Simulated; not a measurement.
Results of a calculation; reference values are marked as such.
No XIX, configuration [Hg] 5f4. Code: a radial shooting solver on a logarithmic mesh with Libxc functionals. Model: Dirac Kohn-Sham, relativistic LDA (MacDonald-Vosko exchange, VWN5 correlation), spin-unpolarised, spherical densities, finite nucleus; open shells fill j = l - 1/2 first; Fermi nuclear charge, rms radius 5.9 fm (estimated from 0.836 A^(1/3) + 0.57 fm). Some entries of the table are withheld. Estimate them.

orbital,occ.,eigenvalue (eV),<r> (bohr)
1s1/2,2,-148605.3,0.01169
2s1/2,2,-29246.87,(1)
2p1/2,2,-28367.25,0.03829
2p3/2,4,-21996.49,0.04991
3s1/2,2,-7914.767,0.1259
3p1/2,2,(2),0.1174
3p3/2,4,(3),0.1381
3d3/2,4,-5346.243,0.1183
3d5/2,6,-5058.681,0.1242
4s1/2,2,-2413.917,0.2708
4p1/2,2,-2219.736,0.2672
4p3/2,4,-1804.172,0.3063
4d3/2,4,-1498.466,0.2990
4d5/2,6,-1424.925,0.3100
4f5/2,6,(4),0.2909
4f7/2,8,(5),0.2961
5s1/2,2,-847.7734,0.5410
5p1/2,2,-765.0864,(6)
5p3/2,4,-649.8934,(7)
5d3/2,4,-526.2993,(8)
5d5/2,6,-507.9826,(9)
6s1/2,2,(10),1.016
5f5/2,4,-360.9941,0.7772
5f7/2,0,-356.9552,0.7875

Answer. 
(1) 2s1/2 <r> (bohr): 0.04811
(2) 3p1/2 eigenvalue (eV): -7502.009
(3) 3p3/2 eigenvalue (eV): -5992.259
(4) 4f5/2 eigenvalue (eV): -1020.640
(5) 4f7/2 eigenvalue (eV): -999.7724
(6) 5p1/2 <r> (bohr): 0.5536
(7) 5p3/2 <r> (bohr): 0.6273
(8) 5d3/2 <r> (bohr): 0.6660
(9) 5d5/2 <r> (bohr): 0.6874
(10) 6s1/2 eigenvalue (eV): -389.1391

Timing: the calculation behind this took 0.16 s of wall time on one thread (processor not recorded).
